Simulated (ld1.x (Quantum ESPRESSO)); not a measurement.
# Building the ultrasoft potential for No (Z = 102) (PBE, fully relativistic).

* Element: No
* Generator: ld1.x (Quantum ESPRESSO) 7.5
* Type: ultrasoft
* Functional: PBE
* Relativity: fully relativistic
* Frozen core: [Xe] 4f14 5d10 5f13
* Valence charge: 11
* Reference configuration: 6s2 6p6 6d1 7s2 7p0
* Partial waves: 6s (bound): rcut 1.60, rcutus 1.95 bohr; 7s (bound): rcut 1.60, rcutus 1.95 bohr; 6p (bound): rcut 2.00, rcutus 2.35 bohr; 7p (bound, empty): rcut 2.00, rcutus 2.35 bohr; 6d (bound): rcut 1.95, rcutus 2.15 bohr; 6d channel at 0.3 Ry: rcut 1.95, rcutus 2.15 bohr
* Local potential: all-electron potential smoothed inside 1.60 bohr (lloc = -1)
* Core correction: a·sin(br)/r model core, default radius (core density twice the valence density)
* Augmentation charge: PSQ, inside the norm-conserving radii

Open shells are filled in proportion to 2j + 1 (rel_dist='average').

Question: Does the generator finish with these settings?

Answer: No. ld1.x (Quantum ESPRESSO) 7.5 stopped with "chargeps: negative rho": the spherical valence density built from the smooth waves and the augmentation charge turned negative at some radius.

The run behind this lasted 0.33 s of wall time on one thread (processor not recorded).
